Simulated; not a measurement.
The numbers below are computed, except where a source is named.
All-electron atom: Tc+ in [Kr] 4d5 5s1. Code: a radial shooting solver on a logarithmic mesh with Libxc functionals. Model: Dirac Kohn-Sham, PBE, spin-unpolarised, spherical densities, finite nucleus; open shells are shared between the two j in proportion to 2j + 1; Fermi nuclear charge, rms radius 4.4112 fm.

X-ray form factor f0, the Fourier transform of the density (f0(0) = 42):

| sin(theta)/lambda (1/angstrom) | f0 (electrons) |
|---|---|
| 0.05 | 41.238 |
| 0.1 | 39.259 |
| 0.15 | 36.686 |
| 0.2 | 34.005 |
| 0.25 | 31.457 |
| 0.3 | 29.133 |
| 0.4 | 25.245 |
| 0.5 | 22.288 |
| 0.6 | 20.010 |
| 0.8 | 16.468 |
| 1 | 13.466 |
| 1.25 | 10.362 |
| 1.5 | 8.175 |
| 2 | 5.959 |

Timing: the run behind this took 0.19 s (wall time) on one thread of Arm Neoverse N1. The host was shared with other jobs, which can slow a run.
